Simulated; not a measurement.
A nudged elastic band was laid between two geometries of C$_{3}$H$_{8}$Si (12 atoms, charge 0, multiplicity 1).

These are results of RKS PBE-D4/def2-SVP, not measurements.

- movable images: 7
- climbing image: yes
- spring: 5.0 eV/Å²
- optimiser: quadratic models (default)
- start path: IDPP
- force threshold: 0.03 eV/Å
- iteration limit: 60
- end points: relaxed

Initial state:

```xyz
12
Properties=species:S:1:pos:R:3
C -0.254 0.916 -1.082
C 0.107 -0.427 -0.461
C 0.796 -0.358 0.909
Si -1.179 -1.517 0.492
H -0.851 0.783 -2.007
H -0.862 1.527 -0.383
H 0.648 1.507 -1.358
H 0.700 -1.048 -1.163
H 0.737 0.644 1.372
H 0.292 -1.062 1.695
H 1.834 -0.744 0.924
H -1.892 -0.277 1.095
```

Final state:

```xyz
12
Properties=species:S:1:pos:R:3
C 0.037 0.808 -1.194
C -0.031 -0.493 -0.404
C 0.654 -0.468 0.970
Si -1.584 -1.003 0.632
H -0.585 0.752 -2.111
H -0.342 1.659 -0.591
H 1.074 1.052 -1.517
H 0.338 -1.348 -1.005
H -0.039 -0.880 1.819
H 1.522 -1.149 1.066
H 0.909 0.554 1.308
H -1.874 0.460 1.059
```

**Question.** What changes between the two ends?

**Answer.** No bond is made or broken. The dihedral Si4–C2–C3–H11 goes from 121 to -110°. The two ends are copies of one structure, up to a mirror image or an exchange of like atoms.

**Question.** Give the energies along the band, and the barrier.

**Answer.** It converged. The highest image is number 4 of 0 to 8, 0.117 eV above the ends, which have the same energy within 2 meV. A vibrational analysis at the climbing image gives one clearly imaginary mode, 148i cm⁻¹: a first-order saddle point.

```
image  path coordinate (Å)  energy (eV)  dihedral Si4–C2–C3–H11 (°)
    0                 0.00        0.000                         121
    1                 0.50        0.037                         138
    2                 1.00        0.093                         156
    3                 1.50        0.109                         173
    4                 2.00        0.117                        -169
    5                 2.44        0.099                        -153
    6                 2.89        0.056                        -138
    7                 3.34        0.017                        -123
    8                 3.78        0.000                        -110
```

**Question.** What is the geometry of the highest image?

**Answer.** 
```xyz
12
Properties=species:S:1:pos:R:3
C -0.025 0.778 -1.118
C -0.061 -0.527 -0.324
C 0.750 -0.441 0.998
Si -1.692 -1.077 0.543
H -0.652 0.722 -2.031
H -0.406 1.626 -0.510
H 1.009 1.032 -1.444
H 0.359 -1.359 -0.928
H 0.244 0.181 1.777
H 0.969 -1.434 1.441
H 1.726 0.060 0.816
H -2.145 0.385 0.813
```

**Question.** What are the harmonic wavenumbers there?

**Answer.** 148i, 182, 242, 291, 337, 375, 580, 767, 821, 892, 914, 978, 1059, 1123, 1164, 1281, 1317, 1343, 1396, 1408, 1420, 1420, 1928, 2914, 2941, 2984, 2995, 3025, 3048, 3053 cm⁻¹.

Time of the run: 73 s on 2 threads of Intel(R) Xeon(R) Platinum 8375C CPU @ 2.90GHz (Ice Lake), with other jobs on the host, peak memory 0.16 GiB.
